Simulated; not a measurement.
InMe2(OiPr) (C₅H₁₃InO). Charge 0, multiplicity 3. Geometry PBE-D4/def2-SVP, that of the neutral singlet; atoms count from 1.

| atom | x (Å) | y (Å) | z (Å) |
| --- | --- | --- | --- |
| In1 | -0.194 | 1.037 | 1.299 |
| C2 | -1.692 | 1.042 | 2.861 |
| H3 | -2.530 | 0.398 | 2.533 |
| H4 | -2.058 | 2.069 | 3.052 |
| H5 | -1.261 | 0.638 | 3.798 |
| C6 | 1.668 | 2.024 | 0.758 |
| H7 | 1.936 | 2.807 | 1.492 |
| H8 | 1.553 | 2.480 | -0.244 |
| H9 | 2.477 | 1.269 | 0.711 |
| O10 | -0.784 | -0.336 | -0.106 |
| C11 | 0.012 | -0.696 | -1.217 |
| C12 | -0.918 | -1.104 | -2.364 |
| C13 | 0.979 | -1.826 | -0.842 |
| H14 | 0.632 | 0.171 | -1.575 |
| H15 | -1.542 | -1.967 | -2.053 |
| H16 | -0.350 | -1.387 | -3.274 |
| H17 | -1.600 | -0.269 | -2.620 |
| H18 | 1.670 | -1.499 | -0.036 |
| H19 | 0.409 | -2.701 | -0.466 |
| H20 | 1.594 | -2.152 | -1.707 |

In the def2 sets In takes a core potential; there is no spin–orbit coupling. At PBE0-D4/def2-TZVP a singlet of charge 0 lies 4.63 eV below the triplet at the same geometry.

Estimate the Mulliken populations from the PBE0/def2-TZVP orbitals of the program.


| atom | charge (e) | spin (α − β) |
| --- | --- | --- |
| In1 | 0.14 | 1.11 |
| C2 | -0.60 | -0.01 |
| H3 | 0.14 | 0.00 |
| H4 | 0.16 | 0.00 |
| H5 | 0.16 | 0.00 |
| C6 | -0.58 | 0.11 |
| H7 | 0.16 | 0.00 |
| H8 | 0.16 | 0.00 |
| H9 | 0.16 | 0.00 |
| O10 | -0.19 | 0.68 |
| C11 | 0.06 | -0.04 |
| C12 | -0.34 | 0.00 |
| C13 | -0.37 | 0.06 |
| H14 | 0.12 | 0.07 |
| H15 | 0.13 | 0.00 |
| H16 | 0.12 | 0.00 |
| H17 | 0.14 | 0.00 |
| H18 | 0.15 | 0.00 |
| H19 | 0.14 | 0.00 |
| H20 | 0.14 | 0.01 |
Mulliken values depend strongly on the basis.

Where does the spin sit?

Summed by element: In 1.11, C 0.12, H 0.09, O 0.68, of 2 unpaired in all. Largest on single atoms: In1 1.11, O10 0.68, C6 0.11.

And the Mayer bond orders between heavy atoms (over 0.3)?

In1–C2 0.91 (2.17 Å); In1–C6 0.81 (2.18 Å); In1–O10 0.48 (2.05 Å); O10–C11 1.02 (1.41 Å); C11–C12 1.00 (1.53 Å); C11–C13 0.97 (1.53 Å).
